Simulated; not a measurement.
C2H4OSi, SMILES `C=C[Si]O` (charge 0, multiplicity 3).

Cartesian coordinates (Å):
SMILES: C=C[Si]O
```xyz
8

C     -1.2412     0.3587     0.0416
C     -0.5258    -0.6494    -0.4958
Si     1.2564    -0.8987    -0.2494
O      2.0571     0.1690     0.7244
H     -0.7877     1.1125     0.6753
H     -2.3076     0.4457    -0.1390
H     -1.0213    -1.3918    -1.1173
H      2.5701     0.8540     0.2903
```
Charge 0, spin multiplicity 3.

### Question
Give the CASSCF energy and the corrected energy for frozen-core SC-NEVPT2@CASSCF(2e,2o)/cc-pVTZ // PBE0-D3(BJ)/def2-TZVP.

### Answer

| Item | Value |
|---|---|
| CASSCF energy | -441.8686 Ha |
| corrected energy | -442.5104 Ha |
